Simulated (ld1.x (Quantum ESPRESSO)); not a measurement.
## LDA (PZ) TM dataset for caesium (Cs), scalar-relativistic all-electron reference.

caesium (Cs), norm-conserving Troullier–Martins (Kleinman–Bylander form), made with ld1.x (Quantum ESPRESSO) 7.5 (LDA (PZ), scalar-relativistic). Core [Kr] 4d10, reference 5s2 5p6 5d0 6s0.5 6p0.5. Waves: 5p (bound): rc 3.25 bohr; 5d (bound, empty): rc 4.20 bohr; 5s (bound): rc 0.80 bohr. Local part: the s channel. Core correction: a·sin(br)/r model core inside 0.80 bohr.

Occupied shells without a wave of their own: 6p, 6s. They enter only through the test configuration that unscreens the potential, and ld1.x also counts them in the model core charge.

All-electron outer shells of the reference configuration (LDA (PZ), scalar-relativistic, ld1.x):

```json
{"shell": "4p", "level (eV)": "-161.15", "outermost node (bohr)": "0.36", "outermost maximum (bohr)": "0.67"}
{"shell": "4d", "level (eV)": "-74.91", "outermost node (bohr)": "0.33", "outermost maximum (bohr)": "0.72"}
{"shell": "5s", "level (eV)": "-27.55", "outermost node (bohr)": "0.82", "outermost maximum (bohr)": "1.54"}
{"shell": "5p", "level (eV)": "-14.25", "outermost node (bohr)": "0.89", "outermost maximum (bohr)": "1.76"}
{"shell": "6s", "level (eV)": "-2.56", "outermost node (bohr)": "2.10", "outermost maximum (bohr)": "4.56"}
{"shell": "6p", "level (eV)": "-1.09", "outermost node (bohr)": "2.59", "outermost maximum (bohr)": "6.64"}
{"shell": "5d", "level (eV)": "-0.87", "outermost node (bohr)": "1.06", "outermost maximum (bohr)": "3.21"}
```

(1) Does the generator finish with these settings?

Results:

(1) No. ld1.x (Quantum ESPRESSO) 7.5 stopped with "run_pseudo: Errors in PS-KS equation": the pseudo-atom solver did not find the valence states with the expected number of nodes, which is the usual sign of a ghost state. The 5s radius of 0.80 bohr lies inside the outermost node of the all-electron wave at 0.82 bohr. Before that it printed "Warning: n=1, l=0 expected 0 nodes, found *".

The calculation behind this lasted 0.82 s of wall time on one thread (processor not recorded).
